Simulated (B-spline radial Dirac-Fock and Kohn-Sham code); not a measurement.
Hf²⁺: photoemission with 5550 eV photons

System: Hf²⁺ in the configuration 1s2 2s2 2p6 3s2 3p6 3d10 4s2 4p6 4d10 4f14 5s2 5p6 5d2.

The computed values come from an atomic code on a B-spline grid: Dirac-Hartree-Slater photoionisation with all multipoles and Dirac-Fock thresholds. The asymmetry parameter β is from the dipole term alone. Kinetic energies are from the vacuum level. Open shells are spread statistically over j, without multiplet splitting.

```csv
subshell,electrons,binding (eV),kinetic (eV),σ (kb),β
3s,2,2628.5,2921.5,10.1,1.95
3p1/2,2,2391.4,3158.6,13.7,1.60
3p3/2,4,2135.6,3414.4,?,?
3d3/2,4,1739.5,3810.5,18.6,1.27
3d5/2,6,1684.8,3865.2,25.3,1.20
4s,2,565.2,4984.8,2.72,1.95
4p1/2,2,467.7,5082.3,3.16,1.65
4p3/2,4,409.3,5140.7,5.71,1.73
4d3/2,4,248.8,5301.2,3.30,1.30
4d5/2,6,238.2,5311.8,4.45,1.20
4f5/2,6,38.75,5511.3,0.351,0.82
4f7/2,8,37.10,5512.9,0.433,0.79
5s,2,92.44,5457.6,0.476,1.96
5p1/2,2,62.31,5487.7,0.449,1.66
5p3/2,4,54.49,5495.5,0.771,1.74
5d3/2,0.8,20.94,5529.1,0.0390,1.30
5d5/2,1.2,20.53,5529.5,0.0508,1.20
```

Problem. What are σ and β for 3p3/2?

Solution. σ = 25.8 kb, the largest of all subshells and 22 % of the total, and β = 1.67.

Run: 4.9 s of CPU time on 1 thread of Neoverse-V2 (shared host), peak memory 0.46 GiB.
